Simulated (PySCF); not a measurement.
# Stretching GaAt

Set-up: Ga def2-SVP, At def2-SVP with ECP60; scalar-relativistic core potentials (PySCF 2.14). Energies in eV from Ga + At in their ground configurations at the same level. State: ¹Σ⁺ (singlet), closed shell.

Curves on a restricted Hartree–Fock reference rise too fast on stretching and do not dissociate correctly.

```json
{"R (Å)": "2.309", "RHF-SCS-MP2": "-2.376", "PW91": "-2.866", "r²SCAN0": "-2.712", "RHF-CCSD(T)": ""}
{"R (Å)": "2.417", "RHF-SCS-MP2": "-2.853", "PW91": "-3.337", "r²SCAN0": "-3.152", "RHF-CCSD(T)": "-2.888"}
{"R (Å)": "2.524", "RHF-SCS-MP2": "-3.114", "PW91": "-3.595", "r²SCAN0": "-3.382", "RHF-CCSD(T)": "-3.148"}
{"R (Å)": "2.604", "RHF-SCS-MP2": "-3.207", "PW91": "-3.689", "r²SCAN0": "-3.457", "RHF-CCSD(T)": "-3.241"}
{"R (Å)": "2.685", "RHF-SCS-MP2": "-3.237", "PW91": "-3.720", "r²SCAN0": "-3.470", "RHF-CCSD(T)": "-3.270"}
{"R (Å)": "2.766", "RHF-SCS-MP2": "-3.219", "PW91": "-3.704", "r²SCAN0": "-3.437", "RHF-CCSD(T)": "-3.250"}
{"R (Å)": "2.873", "RHF-SCS-MP2": "-3.138", "PW91": "-3.628", "r²SCAN0": "-3.340", "RHF-CCSD(T)": "-3.167"}
{"R (Å)": "3.007", "RHF-SCS-MP2": "-2.979", "PW91": "-3.476", "r²SCAN0": "-3.165", "RHF-CCSD(T)": "-3.006"}
{"R (Å)": "3.168", "RHF-SCS-MP2": "-2.738", "PW91": "-3.246", "r²SCAN0": "-2.908", "RHF-CCSD(T)": "-2.762"}
{"R (Å)": "3.383", "RHF-SCS-MP2": "-2.382", "PW91": "-2.909", "r²SCAN0": "-2.539", "RHF-CCSD(T)": ""}
```

Problem. Put a parabola through the three lowest points of the RHF-SCS-MP2 curve and estimate Re, k and ωe (reduced mass 51.89 u; 1 eV/Å² = 0.16022 mdyn/Å; ωe = 1302.8·√(k/μ) cm⁻¹).

Solution. Through R = 2.604, 2.685, 2.766 Å the second-order coefficient is 3.66 eV/Å², so Re ≈ 2.695 Å, k ≈ 1.17 mdyn/Å and ωe ≈ 196 cm⁻¹. A polynomial fit of higher order to the unrounded RHF-SCS-MP2 energies gives Re = 2.690 Å, k = 1.17 mdyn/Å, ωe = 196 cm⁻¹; anharmonicity and rounding make the difference.

The higher-order fit for each curve: RHF-SCS-MP2: Re = 2.690 Å, ωe = 196 cm⁻¹, De = 3.24 eV; PW91: Re = 2.694 Å, ωe = 192 cm⁻¹, De = 3.72 eV; r²SCAN0: Re = 2.664 Å, ωe = 200 cm⁻¹, De = 3.47 eV; RHF-CCSD(T): Re = 2.688 Å, ωe = 197 cm⁻¹, De = 3.27 eV.

Correlated steps freeze 13 core orbitals. Correlated levels converge slowly with the basis: in double zeta they bind strong bonds too weakly, by up to about 1 eV, and carry superposition errors of some tenths. Spin–orbit coupling is left out, which matters for elements this heavy, above all for dissociation energies. Where the molecule has an RHF reference, its open-shell atoms are computed with UHF.
